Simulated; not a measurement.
Born–Oppenheimer molecular dynamics of C$_{5}$H$_{15}$Al (21 atoms, charge 0, multiplicity 1). It starts at the highest image of a converged band, a first-order saddle point between two minima.

All numbers below come from an electronic-structure code, RKS PBE/6-31G*.

```json
{"ensemble": "NVE (velocity Verlet)", "time step": "0.5 fs", "steps asked": "200", "starting velocities drawn for": "100 K", "seed": "2161"}
```

First frame:

```xyz
21
Properties=species:S:1:pos:R:3
Al 0.106 -0.482 -0.051
C -0.141 -0.380 2.104
H -1.179 -0.338 2.473
H 0.478 -0.936 2.830
H 0.252 0.658 2.120
C 2.031 -0.323 -0.503
H 2.599 -1.037 0.124
H 2.194 -0.655 -1.547
C 2.602 1.100 -0.323
H 3.679 1.153 -0.572
H 2.088 1.835 -0.970
H 2.498 1.458 0.718
C -1.491 0.317 -0.915
H -2.393 -0.082 -0.412
H -1.499 1.405 -0.705
C -1.594 0.087 -2.438
H -2.488 0.571 -2.873
H -0.717 0.490 -2.975
H -1.656 -0.988 -2.685
H -0.244 -2.188 0.320
H -0.233 -1.582 1.191
```

What does the run give?

The run went to its last step.

| Property | Result |
| --- | --- |
| steps done | 200 |
| time covered | 100 fs |
| mean temperature over the second half | 423 K |
| spread of the potential energy over the second half | 5.5 meV per atom |
| mean potential energy of the second half above the start | -37.8 meV per atom |

The conserved energy stayed within 0.24 meV per atom of its start (net change -0.11 meV per atom), so the integration is sound. The kinetic energy rose, since the run started high on the potential surface and went downhill. It ends in pieces (C4H11Al + CH4), so much of that is their flight and rotation, not heat. A run of 0.1 ps of so small a system gives no equilibrium averages. The orbitals stay closed-shell, which can raise the energy where a bond breaks towards radicals; this wasn't checked here.

What happens to the structure?

Between its relaxed ends the band would form Al1–H20, C2–H21 and break Al1–C2, H20–H21. These pairs go: Al1–H20 1.78 → 1.60 Å, C2–H21 1.51 → 1.19 Å, Al1–C2 2.17 → 4.57 Å, H20–H21 1.06 → 5.97 Å. In the last frame they stand as after the step (other bonds may differ from the relaxed reactants and products). Also parted: Al1–H21 1.69 → 5.45 Å. It ends as C4H11Al + CH4. Pairs count as bonded within 1.25 times the sum of covalent radii (0.12 Å more for H–H). Another seed would give other details.

How do temperature and energy run in time?


```
time (fs)  T (K)  potential energy less start (eV)  conserved less start (meV/atom)
        0    100                             0.000                             0.00
        3     58                             0.104                             0.05
        6     45                             0.137                             0.04
        9     86                             0.035                             0.05
       12    206                            -0.260                             0.02
       15    218                            -0.291                            -0.09
       18    317                            -0.537                            -0.16
       21    340                            -0.589                             0.01
       24    350                            -0.613                             0.06
       27    480                            -0.937                            -0.21
       30    442                            -0.843                            -0.10
       33    423                            -0.792                             0.01
       36    414                            -0.769                             0.04
       39    442                            -0.842                            -0.11
       42    478                            -0.933                            -0.19
       45    396                            -0.727                             0.04
       48    439                            -0.834                            -0.03
       51    362                            -0.641                             0.14
       54    465                            -0.900                            -0.13
       57    350                            -0.613                             0.05
       60    419                            -0.787                            -0.14
       63    329                            -0.560                             0.08
       66    405                            -0.751                            -0.05
       69    339                            -0.585                             0.06
       72    431                            -0.816                            -0.16
       75    414                            -0.773                            -0.09
       78    433                            -0.819                            -0.05
       81    426                            -0.799                             0.03
       84    463                            -0.891                            -0.02
       87    466                            -0.901                            -0.04
       90    465                            -0.898                            -0.03
       93    478                            -0.929                            -0.04
       96    470                            -0.909                            -0.02
       99    468                            -0.905                            -0.02
```

Run time: 6.3 min on 4 threads of Arm Neoverse V2, with other jobs on the host, peak memory 0.2 GiB.
